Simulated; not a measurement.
C₁₂H₁₀O₄Zr⁻, that is ZrCp2(ox) with one electron more. The state is a doublet with charge -1. Geometry PBE-D4/def2-SVP; atoms count from 1.

```xyz
27

Zr   -0.0083    0.0163   -0.0127
C    -0.7105    0.7868   -2.2589
C    -1.4585   -0.4136   -1.9985
C    -0.5248   -1.4992   -1.9966
C     0.7735   -0.9809   -2.2363
C     0.6781    0.4365   -2.3915
H    -1.1345    1.7891   -2.3862
H    -2.5463   -0.4958   -1.8848
H    -0.7615   -2.5440   -1.7615
H     1.7052   -1.5591   -2.2136
H     1.5059    1.1200   -2.6173
C    -0.6965    2.3609    0.3906
C     0.6384    2.2411    0.9120
C     0.5668    1.3841    2.0576
C    -0.7792    0.9733    2.2328
C    -1.5741    1.5615    1.2018
H    -1.0001    2.9932   -0.4520
H     1.5348    2.7570    0.5451
H     1.4231    1.0358    2.6494
H    -1.1335    0.2511    2.9795
H    -2.6599    1.4550    1.0808
O    -0.6018   -1.7743    1.0096
C     0.3139   -2.5772    1.5205
O     0.0911   -3.6125    2.1353
C     1.7823   -2.0721    1.2568
O     2.7575   -2.6980    1.6520
O     1.8187   -0.9351    0.5861
```

In the def2 sets Zr takes a core potential; there is no spin–orbit coupling. Single mean-field runs in def2-TZVP are fitted with def2-universal-jkfit.

Question: Estimate the Mulliken populations from the PBE0/def2-TZVP orbitals of the program.

Answer: 
```json
{"atom": "Zr1", "charge (e)": "0.89", "spin (α − β)": "0.83", "d electrons": "2.31"}
{"atom": "C2", "charge (e)": "-0.22", "spin (α − β)": "0.01", "d electrons": "–"}
{"atom": "C3", "charge (e)": "-0.22", "spin (α − β)": "0.07", "d electrons": "–"}
{"atom": "C4", "charge (e)": "-0.16", "spin (α − β)": "-0.01", "d electrons": "–"}
{"atom": "C5", "charge (e)": "-0.15", "spin (α − β)": "-0.02", "d electrons": "–"}
{"atom": "C6", "charge (e)": "-0.21", "spin (α − β)": "0.06", "d electrons": "–"}
{"atom": "H7", "charge (e)": "0.10", "spin (α − β)": "0.00", "d electrons": "–"}
{"atom": "H8", "charge (e)": "0.11", "spin (α − β)": "0.00", "d electrons": "–"}
{"atom": "H9", "charge (e)": "0.13", "spin (α − β)": "0.00", "d electrons": "–"}
{"atom": "H10", "charge (e)": "0.13", "spin (α − β)": "0.00", "d electrons": "–"}
{"atom": "H11", "charge (e)": "0.11", "spin (α − β)": "0.00", "d electrons": "–"}
{"atom": "C12", "charge (e)": "-0.22", "spin (α − β)": "0.01", "d electrons": "–"}
{"atom": "C13", "charge (e)": "-0.22", "spin (α − β)": "0.07", "d electrons": "–"}
{"atom": "C14", "charge (e)": "-0.16", "spin (α − β)": "-0.01", "d electrons": "–"}
{"atom": "C15", "charge (e)": "-0.15", "spin (α − β)": "-0.02", "d electrons": "–"}
{"atom": "C16", "charge (e)": "-0.21", "spin (α − β)": "0.06", "d electrons": "–"}
{"atom": "H17", "charge (e)": "0.10", "spin (α − β)": "0.00", "d electrons": "–"}
{"atom": "H18", "charge (e)": "0.11", "spin (α − β)": "0.00", "d electrons": "–"}
{"atom": "H19", "charge (e)": "0.13", "spin (α − β)": "0.00", "d electrons": "–"}
{"atom": "H20", "charge (e)": "0.13", "spin (α − β)": "0.00", "d electrons": "–"}
{"atom": "H21", "charge (e)": "0.11", "spin (α − β)": "0.00", "d electrons": "–"}
{"atom": "O22", "charge (e)": "-0.46", "spin (α − β)": "-0.01", "d electrons": "–"}
{"atom": "C23", "charge (e)": "0.26", "spin (α − β)": "0.00", "d electrons": "–"}
{"atom": "O24", "charge (e)": "-0.38", "spin (α − β)": "0.00", "d electrons": "–"}
{"atom": "C25", "charge (e)": "0.26", "spin (α − β)": "0.00", "d electrons": "–"}
{"atom": "O26", "charge (e)": "-0.38", "spin (α − β)": "0.00", "d electrons": "–"}
{"atom": "O27", "charge (e)": "-0.46", "spin (α − β)": "-0.01", "d electrons": "–"}
```
Mulliken values depend strongly on the basis.

Question: Where does the spin sit?

Answer: Summed by element: Zr 0.83, C 0.20, H -0.01, O -0.02, of 1 unpaired in all. Largest on single atoms: Zr1 0.83, C13 0.07, C3 0.07.

Question: And the Mayer bond orders between heavy atoms (over 0.3)?

Answer: Zr1–C3 0.33 (2.50 Å); Zr1–C6 0.32 (2.51 Å); Zr1–C13 0.34 (2.49 Å); Zr1–C16 0.32 (2.51 Å); Zr1–O22 0.67 (2.15 Å); Zr1–O27 0.67 (2.15 Å); C2–C3 1.23 (1.44 Å); C2–C6 1.23 (1.44 Å); C3–C4 1.29 (1.43 Å); C4–C5 1.38 (1.42 Å); C5–C6 1.30 (1.43 Å); C12–C13 1.23 (1.44 Å); C12–C16 1.23 (1.44 Å); C13–C14 1.29 (1.43 Å); C14–C15 1.38 (1.42 Å); C15–C16 1.31 (1.43 Å); O22–C23 1.30 (1.32 Å); C23–O24 2.04 (1.22 Å); C23–C25 0.86 (1.58 Å); C25–O26 2.04 (1.22 Å); C25–O27 1.30 (1.32 Å).
